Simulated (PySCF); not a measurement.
Isomers of C6H6FN, mass 111.048 u with the commonest isotopes. Theory: PBE0/def2-SVPD in PySCF (dipole) on a GFN2-xTB geometry, gas phase. One conformer each, none proved a minimum here; rigid rotors.

**Question.** Order these by dipole moment, smallest first.
A. `[CH2:1]=[CH:2][c:3]1[cH:4][c:5]([F:6])[cH:7][nH:8]1` with C1–C2–C3–C4 0°
B. `[CH2:1]=[CH:2]/[C:3]([CH3:4])=[C:5](/[F:6])[C:7]#[N:8]` with C1–C2–C3–C4 0°
C. `[H]/[N:8]=[C:7]1\[C@H:3]([C:2]#[CH:1])[CH2:4][C@@H:5]1[F:6]` with C2–C3–C4–C5 -129°, C3–C4–C5–F6 131°, C4–C5–C7–N8 165°, C2–C3–C7–C5 131°

**Answer.** A (3.01 D), C (3.17 D), B (4.36 D).

**Question.** Order these by radius of gyration √(Σ m r²/M), largest first.
A. `[H]/[N:8]=[C:7]1\[C@H:3]([C:2]#[CH:1])[CH2:4][C@@H:5]1[F:6]` with C2–C3–C4–C5 -129°, C3–C4–C5–F6 131°, C4–C5–C7–N8 165°, C2–C3–C7–C5 131°
B. `Nc1cccc(F)c1` (3-fluoroaniline)
C. `[CH2:1]=[CH:2][c:3]1[cH:4][c:5]([F:6])[cH:7][nH:8]1` with C1–C2–C3–C4 0°

**Answer.** C (2.061 Å), A (1.980 Å), B (1.931 Å).

**Question.** Order these by rotational constant B, largest first.
A. `[H]/[N:8]=[C:7]1\[C@H:3]([C:2]#[CH:1])[CH2:4][C@@H:5]1[F:6]` with C2–C3–C4–C5 -129°, C3–C4–C5–F6 131°, C4–C5–C7–N8 165°, C2–C3–C7–C5 131°
B. `[CH2:1]=[CH:2]/[C:3]([CH3:4])=[C:5](/[F:6])[C:7]#[N:8]` with C1–C2–C3–C4 0°
C. 3-fluoroaniline (`Nc1cccc(F)c1`)
D. `[CH2:1]=[CH:2][c:3]1[cH:4][c:5]([F:6])[cH:7][nH:8]1` with C1–C2–C3–C4 0°

**Answer.** C (1805 MHz), B (1650 MHz), A (1525 MHz), D (1340 MHz).

```
                      SMILES  point group  Ia (u·Å²)  Ib (u·Å²)  Ic (u·Å²)      κ  μa (D)  μb (D)  μc (D)
[H]/N=C1\[C@H](C#C)C[C@@H]1F           C1     141.78     331.49     397.34  -0.78    2.00    1.33    2.07
            C=Cc1cc(F)c[nH]1           Cs      94.40     377.09     471.49  -0.87    1.77    2.44    0.00
                Nc1cccc(F)c1      near Cs     134.32     279.92     413.97  -0.54    2.84    0.04    0.74
           C=C/C(C)=C(/F)C#N           Cs     172.62     306.25     475.73  -0.37    4.09    1.52    0.00
```

Cost: 4 timed runs behind this (TDDFT PBE0/def2-SVPD; inputs of 14 atoms) took 25 to 31 s of wall time each, on one thread of various AMD EPYC, Arm Neoverse and Intel Xeon processors. The hosts were shared with other jobs.
